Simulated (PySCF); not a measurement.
## Electron correlation in Ba⁻ (barium, charge -1)

[Xe] 5d1 6s2, 2D determinant. Calculation: PySCF 2.14, in x2c-TZVPPall with one added diffuse shell each of s, p, d type (12s8p7d2f1g, 94 functions); scalar relativity by spin-free X2C-1e. Frozen: [Xe]; 3 electrons correlated.

```
  level  correlation energy (mhartree)
   CCSD                         -37.00
    (T)                          -2.74
CCSD(T)                         -39.74
```

Diagnostics: T1 = 0.12, D1 = 0.2506, largest double amplitude 0.166.

Spin-orbit coupling, absent here, splits the open shell strongly. The configuration of this anion was assumed by filling the next shell in order. It is not the known or likely ground configuration (Ca⁻, Sr⁻ and Ba⁻, for instance, bind a p electron), so these values are not the electron affinity of the element. T1 exceeds 0.03, a sign that the reference determinant is poor. A double-excitation amplitude exceeds 0.15, a sign of near-degeneracy.

Cost of the coupled-cluster step: roughly 14 core-seconds, for 3 correlated electrons.

Iterations:

```
CC2 = 0
CCSD nocc = (np.int64(2), np.int64(1)), nmo = (67, 67)
frozen orbitals [[0, 1, 2, 3, 4, 5, 6, 7, 8, 9, 10, 11, 12, 13, 14, 15, 16, 17, 18, 19, 20, 21, 22, 23, 24, 25, 26], [0, 1, 2, 3, 4, 5, 6, 7, 8, 9, 10, 11, 12, 13, 14, 15, 16, 17, 18, 19, 20, 21, 22, 23, 24, 25, 26]]
max_cycle = 100
direct = 0
conv_tol = 1e-08
conv_tol_normt = 1e-06
diis_space = 8
diis_start_cycle = 0
Init t2, MP2 energy = -0.0228121061480041
Init E_corr(UCCSD) = -0.0228121062103228
cycle = 1  E_corr(UCCSD) = -0.0285218123562298  dE = -0.00570970615  norm(t1,t2) = 0.112873
cycle = 2  E_corr(UCCSD) = -0.0314759257871949  dE = -0.00295411343  norm(t1,t2) = 0.0733998
cycle = 3  E_corr(UCCSD) = -0.0360711618578235  dE = -0.00459523607  norm(t1,t2) = 0.0541117
cycle = 4  E_corr(UCCSD) = -0.0361673835114365  dE = -9.62216536e-05  norm(t1,t2) = 0.0211413
cycle = 5  E_corr(UCCSD) = -0.0368978176981993  dE = -0.000730434187  norm(t1,t2) = 0.011722
cycle = 6  E_corr(UCCSD) = -0.0370491688068021  dE = -0.000151351109  norm(t1,t2) = 0.00520367
cycle = 7  E_corr(UCCSD) = -0.036934640671804  dE = 0.000114528135  norm(t1,t2) = 0.00220496
cycle = 8  E_corr(UCCSD) = -0.0370195983649686  dE = -8.49576932e-05  norm(t1,t2) = 0.00110776
cycle = 9  E_corr(UCCSD) = -0.0369942921503722  dE = 2.53062146e-05  norm(t1,t2) = 0.000455642
cycle = 10  E_corr(UCCSD) = -0.0369995032564687  dE = -5.2111061e-06  norm(t1,t2) = 0.000195058
cycle = 11  E_corr(UCCSD) = -0.0369993733370176  dE = 1.29919451e-07  norm(t1,t2) = 9.97851e-05
cycle = 12  E_corr(UCCSD) = -0.0369991381793176  dE = 2.351577e-07  norm(t1,t2) = 4.58229e-05
cycle = 13  E_corr(UCCSD) = -0.0369992082762646  dE = -7.0096947e-08  norm(t1,t2) = 1.95775e-05
cycle = 14  E_corr(UCCSD) = -0.0369992486566697  dE = -4.03804051e-08  norm(t1,t2) = 9.64078e-06
cycle = 15  E_corr(UCCSD) = -0.0369992299194913  dE = 1.87371784e-08  norm(t1,t2) = 4.28287e-06
cycle = 16  E_corr(UCCSD) = -0.0369992099072324  dE = 2.0012259e-08  norm(t1,t2) = 2.117e-06
cycle = 17  E_corr(UCCSD) = -0.0369992176068752  dE = -7.69964283e-09  norm(t1,t2) = 8.84777e-07
UCCSD converged
E(UCCSD) = -8131.606166775282  E_corr = -0.03699921760687519
UCCSD(T) correction = -0.00274138081277307
```
